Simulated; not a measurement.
C4H7NSi, SMILES C1=C[SiH2]C=NC1.

The structure is a stationary point at PBE0-D3(BJ)/def2-SVP. This is a generated structure with no PubChem entry under its InChIKey; it may be hypothetical. Other conformers were not sampled.

Two levels are set side by side: PBE/def2-SVPD and CAM-B3LYP/def2-SVPD. Energy differences of separate SCF runs at the same geometry; the states with an electron removed or added have multiplicity 2 and 2. Differences are taken from unrounded values.

```json
[
 {"quantity": "vertical ionisation energy (eV)", "CAM-B3LYP": "8.85"},
 {"quantity": "vertical singlet–triplet gap (eV)", "CAM-B3LYP": "3.34"}
]
```

Problem. What does PBE give, and how far is it from CAM-B3LYP? (An estimate is asked for; the answer gives what the named calculation found.)

Solution. 
```json
[
 {"quantity": "vertical ionisation energy (eV)", "PBE": "8.45", "PBE minus CAM-B3LYP": "-0.40"},
 {"quantity": "vertical singlet–triplet gap (eV)", "PBE": "3.17", "PBE minus CAM-B3LYP": "-0.17"}
]
```
